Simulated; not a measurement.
Values are calculated unless marked as measured or tabulated.
Species: Sc+. Configuration: [Ar] 3d1 4p1 (not the ground configuration). Code: a radial shooting solver on a logarithmic mesh with Libxc functionals. Model: non-relativistic Kohn-Sham, AM05, spin-polarised, spherical densities, point nucleus; open shells are filled with parallel spins first.

Normalised radial functions P(r) = r R(r), r in bohr:

r	2p down	3s down	3p up
0.006223	0.0104	0.1089	0.0036
0.008168	0.0175	0.1370	0.0061
0.01072	0.0294	0.1700	0.0103
0.01407	0.0490	0.2069	0.0171
0.01847	0.0807	0.2455	0.0282
0.02425	0.1310	0.2809	0.0458
0.03208	0.2117	0.3056	0.0739
0.04211	0.3298	0.3055	0.1149
0.05527	0.4986	0.2663	0.1730
0.07255	0.7255	0.1721	0.2499
0.09523	1.0058	0.0149	0.3419
0.125	1.3117	-0.1936	0.4344
0.1641	1.5840	-0.4083	0.4981
0.2171	1.7386	-0.5484	0.4861
0.2849	1.6837	-0.5039	0.3503
0.374	1.4022	-0.2198	0.0690
0.4909	0.9665	0.2586	-0.3218
0.6444	0.5265	0.7569	-0.7139
0.8458	0.2137	1.0480	-0.9609
1.119	0.0570	0.9986	-0.9599
1.469	0.0097	0.6954	-0.7400
1.928	0.0009	0.3514	-0.4389
2.531	0.0000	0.1236	-0.1943
3.322	0.0000	0.0283	-0.0612
4.36	0.0000	0.0038	-0.0124
5.769	0.0000	0.0002	-0.0013
7.572	0.0000	0.0000	-0.0001
9.939	0.0000	0.0000	0.0000
13.05	0.0000	0.0000	0.0000

2p down: eigenvalue -395.22 eV, 0 radial nodes, <r> = 0.309 bohr, 90 % of the charge inside 0.508 bohr. 3s down: eigenvalue -61.788 eV, 2 radial nodes at r = 0.0973, 0.428 bohr, <r> = 1.08 bohr, 90 % of the charge inside 1.62 bohr. 3p up: eigenvalue -41.994 eV, 1 radial node at r = 0.394 bohr, <r> = 1.17 bohr, 90 % of the charge inside 1.80 bohr.

Cost: the calculation behind this took 0.17 s on one thread (processor not recorded).
